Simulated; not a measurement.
All-electron atom: Db4+ in [Rn] 5f14 7p1 (not the ground configuration). Calculated with a radial shooting solver on a logarithmic mesh with Libxc functionals: Dirac Kohn-Sham, PBE, spin-unpolarised, spherical densities, finite nucleus; open shells are shared between the two j in proportion to 2j + 1; Fermi nuclear charge, rms radius 5.96 fm (estimated from 0.836 A^(1/3) + 0.57 fm).

Spin-orbit splittings of the eigenvalues, e(l+1/2) - e(l-1/2), with zeta = 2 splitting/(2l+1) and mean radii in bohr:

shell  occ.  splitting (eV)  zeta (eV)  <r> j=l-1/2  <r> j=l+1/2
2p        6            7571       5048      0.03592      0.04810
3p        6            1803       1202       0.1111       0.1328
3d       10           331.9      132.8       0.1136       0.1197
4p        6           500.1      333.4       0.2531       0.2937
4d       10           85.91      34.36       0.2861       0.2974
4f       14           24.53      7.009       0.2781       0.2834
5p        6           135.1      90.07       0.5285       0.6120
5d       10           19.68      7.873       0.6599       0.6872
5f       14           3.369     0.9627       0.8791       0.9029
6p        6           23.70      15.80        1.205        1.438
6d        0           2.008     0.8031        1.871        1.957
6f        0          0.1432    0.04091        3.516        3.555
7p        1           4.410      2.940        2.805        3.207

Cost: the run behind this took 0.25 s on one thread (processor not recorded).
